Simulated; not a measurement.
Consider the formal exchange of groups at a B–C bond: `CB[SiH2]S` + `N=CCCl` → `S[SiH2]BCCl` + `CC=N`.

Calculated with an electronic-structure code (gas phase, PBE0-D4/def2-TZVP geometries, no zero-point term in ΔE). CCSD(T)/CBS adds triple-zeta CCSD(T) − MP2 to the extrapolated MP2 energy (def2 sets, frozen cores). DFT in def2-TZVPP. B3LYP here is the variant with VWN-RPA as its local correlation; programs differ in this. Each species was taken in one conformer, which may not be the lowest. Close contacts that the SMILES don't draw, and that count in the energies: Cl···B 2.14 Å in `S[SiH2]BCCl`.

CCSD(T)/CBS gives -11.4 kJ/mol.

Question: Another level gave -2.6 kJ/mol. Which?
A. CCSD(T)/def2-TZVPP
B. HF/def2-TZVPP
C. MP2/def2-TZVPP
D. B3LYP/def2-TZVPP

Answer: D. B3LYP -2.6, HF/def2-TZVPP 12.2, CCSD(T)/def2-TZVPP -11.5, MP2/def2-TZVPP -15.8 kJ/mol.

Largest T1 diagnostic among the species: 0.012.

In def2-TZVPP, CCSD(T) changes the Hartree–Fock value by −23.7 kJ/mol (the triples alone add −5.2 kJ/mol) and MP2 changes it by −28.1 kJ/mol. From PBE to PBE0 (25 % exact exchange), in def2-TZVPP and without D4, ΔE moves by +3.0 kJ/mol.

CCSD(T)/CBS has its own doubt, a few kJ/mol and more with outer-core shells, so smaller differences from it don't rank the levels.

Wall-clock times of runs on species here (8 to 11 atoms): PBE0-D4/def2-TZVPP single point (4 runs), 1.1 to 4.4 s each; CCSD(T)/def2-TZVPP single point (4 runs), 12 s to 6 min each. They ran on 2 to 4 threads of Arm Neoverse V1 or Arm Neoverse V2 (where recorded). Some hosts were shared, and the program was a development build.
